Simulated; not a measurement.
Values are calculated unless marked as measured or tabulated.
All-electron atom: No37+ in [Kr] 4d10 4f14 5s2 5p3. Level of theory: scalar-relativistic Kohn-Sham, BLYP, spin-polarised, spherical densities, finite nucleus; open shells are filled with parallel spins first (spin-orbit coupling, left out, can overturn this in heavy ions); Fermi nuclear charge, rms radius 5.9 fm (estimated from 0.836 A^(1/3) + 0.57 fm) (a radial shooting solver on a logarithmic mesh with Libxc functionals).

Normalised radial functions P(r) = r R(r), r in bohr:

r,5p down
0.001816,0.0254
0.002688,0.0461
0.003977,0.0826
0.005886,0.1441
0.008711,0.2403
0.01289,0.3714
0.01908,0.5032
0.02824,0.5311
0.04179,0.2850
0.06185,-0.2866
0.09153,-0.7372
0.1355,-0.2389
0.2005,0.8875
0.2967,0.5691
0.4391,-1.2202
0.6446,-1.4881
0.954,-0.4202
1.412,-0.0235

5p down (empty): eigenvalue -1353.1 eV, 3 radial nodes at r = 0.0518, 0.147, 0.338 bohr, <r> = 0.556 bohr, 90 % of the charge inside 0.777 bohr.

The calculation behind this took 0.33 s (wall time) on one thread (processor not recorded).
